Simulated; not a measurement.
Q: Charge is removed step by step from the 5d down level of Cm+, starting from [Xe] 4f14 5d(up 5, down 5) 5f7 6s2 6p6 7s2. Level of theory: scalar-relativistic Kohn-Sham, PBE, spin-polarised, spherical densities, point nucleus; open shells are filled with parallel spins first (spin-orbit coupling, left out, can overturn this in heavy ions) (a radial shooting solver on a logarithmic mesh with Libxc functionals). At the starting occupation the eigenvalue is -126.10 eV. Estimate the energy to remove one whole electron from this level, the eigenvalue at the end, and how far E(n) bends from a straight line.

A: Delta-SCF 133.91 eV; final eigenvalue -142.42 eV; the deviation from the straight line is -2.041 eV at 0.5 electron removed, the largest on the grid computed. Slater's transition state (half an electron removed) gives 134.03 eV. Integrating minus the eigenvalue over the occupation (Janak's theorem) gives 134.10 eV. In this scalar-relativistic scheme the density is built from large components alone, so the theorem holds only approximately. The mean slope of the eigenvalue, de/dn, is 16.3 eV per electron.

Run times: 5 timed runs behind this took 0.36 to 0.38 s of wall time each (median 0.37 s), on one thread (processor not recorded).
